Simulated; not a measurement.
A set of 12 reactions (ligand exchange), with CCSD(T)/CBS values in kJ/mol:

```
                                                                                  reaction      ΔE
                                                 `F/C=N/[SiH3]` + PH₃ → `[SiH3]P` + `N=CF`    26.8
                        `C[SiH]([SiH3])[S][AlH2]` + H–F → `C[SiH](F)[SiH3]` + `[AlH2][SH]`   -54.8
`F[Si](Cl)(O[SiH3])O[SiH3]` + `[OH][Ge][OH]` → `[OH][Ge][O][SiH3]` + `O[Si](F)(Cl)O[SiH3]`     0.3
                               `BC1(C)C=N1` + `O[CH2][GeH3]` → `BO[CH2][GeH3]` + `CC1C=N1`  -132.9
                       `F[Si](Cl)(Cl)S[SiH2]Cl` + `NCF` → `FCN[SiH2]Cl` + `F[Si](S)(Cl)Cl`    12.5
                               `N[CH2][SnH2][NH2]` + `C#CO` → `C#C[O][SnH2][NH2]` + CH₃NH₂   -90.7
                                   `CB(Cl)B[SiH3]` + `CC(N)N` → `CC(N)N[SiH3]` + `BB(C)Cl`   -49.1
                       `N[SiH]([SiH3])S` + `[NH2][AlH2]` → `[AlH2][NH][SiH3]` + `N[SiH2]S`   -53.5
          `OC(O)[SiH2][SiH3]` + `C[CH2][AlH][OH]` → `C[CH2][AlH][O][SiH3]` + `OC(O)[SiH3]`  -107.9
                  `OC(O)O[SiH3]` + `[OH][GeH2][SiH3]` → `[SiH3][O][GeH2][SiH3]` + `OC(O)O`   -18.5
                                   `NB(Cl)O[SiH3]` + `NC(N)S` → `NC(S)N[SiH3]` + `NB(O)Cl`    32.5
                                             `OB(F)[SiH2]S` + `OCO` → `OCO[SiH2]S` + `OBF`  -123.2
```

Gas-phase electronic energies from the program, PBE0-D4/def2-TZVP geometries. CCSD(T)/CBS adds triple-zeta CCSD(T) − MP2 to the extrapolated MP2 energy (def2 sets, frozen cores). This one scheme is used for every species. DFT in def2-TZVPP. B3LYP here is the variant with VWN-RPA as its local correlation; programs differ in this. def2 core potentials past Kr. For Ge, Sn outer-core shells are correlated without core-valence functions, which leaves a few kJ/mol of doubt a bond. Scalar relativity is left out up to krypton. Each species was taken in one conformer, which may not be the lowest. Close contacts that the SMILES don't draw, and that count in the energies: H···Al 1.96 Å in `C[SiH]([SiH3])[S][AlH2]`.

(1) Give the mean, mean absolute and largest difference (level minus CCSD(T)/CBS, kJ/mol) for: PBE-D4, r2SCAN-D4, B3LYP-D4, B2PLYP, PBE, r2SCAN, B3LYP, HF/def2-TZVPP, MP2/def2-TZVPP, CCSD/def2-TZVPP, CCSD(T)/def2-TZVPP, MP2/def2-QZVPP, SCS-MP2/def2-QZVPP, CCSD/CBS(def2). (Estimate.)

The largest T1 diagnostic in the set is 0.015, for `[OH][Ge][OH]` (customary mark 0.02).

CCSD(T)/CBS is a level of theory with its own doubt, and the functionals carry their triple-zeta basis error, so these figures describe this set and don't rank the functionals.

Results:

(1) Computed: 
| level | mean | mean absolute | largest |
| --- | --- | --- | --- |
| PBE-D4 | 8.1 | 11.4 | 27.0 |
| r2SCAN-D4 | 1.4 | 3.6 | -7.7 |
| B3LYP-D4 | -1.0 | 3.0 | -12.4 |
| B2PLYP | -3.7 | 5.1 | -20.4 |
| PBE | 6.6 | 9.8 | 26.4 |
| r2SCAN | 1.0 | 3.8 | -7.9 |
| B3LYP | -3.4 | 6.0 | -32.0 |
| HF/def2-TZVPP | -12.7 | 17.7 | -51.5 |
| MP2/def2-TZVPP | -2.1 | 4.2 | -8.9 |
| CCSD/def2-TZVPP | -2.8 | 3.9 | -13.4 |
| CCSD(T)/def2-TZVPP | -1.1 | 1.7 | -4.9 |
| MP2/def2-QZVPP | -1.8 | 4.6 | -9.4 |
| SCS-MP2/def2-QZVPP | -4.3 | 5.9 | -13.6 |
| CCSD/CBS(def2) | -1.7 | 2.5 | -8.5 |

Wall-clock times of runs on species here (2 to 15 atoms): PBE-D4/def2-TZVPP single point (48 runs), 0.2 to 12 s each on 2 to 4 threads, plus one NVIDIA H100 GPU for 3 of the runs; B3LYP-D4/def2-TZVPP single point (48 runs), 0.25 to 16 s each on 2 to 4 threads, plus one NVIDIA H100 GPU for 3 of the runs; r2SCAN-D4/def2-TZVPP single point (48 runs), 0.5 to 11 s each on 2 to 4 threads, plus one NVIDIA H100 GPU for 3 of the runs; PBE0-D4/def2-TZVP relaxation (48 runs), 0.76 s to 4.3 min each on 2 to 4 threads, plus one NVIDIA H100 GPU for 3 of the runs; CCSD(T)/def2-QZVPP single point (10 runs), 0.75 s to 5.7 min each on 2 to 4 threads, plus one NVIDIA H100 GPU for 3 of the runs; PBE0-D4/def2-TZVP vibrational analysis (33 runs), 1.2 s to 4.2 min each on 2 to 4 threads. They ran on various AMD EPYC, Arm Neoverse and Intel Xeon processors (where recorded). Some hosts and some GPUs were shared, and the program was a development build.
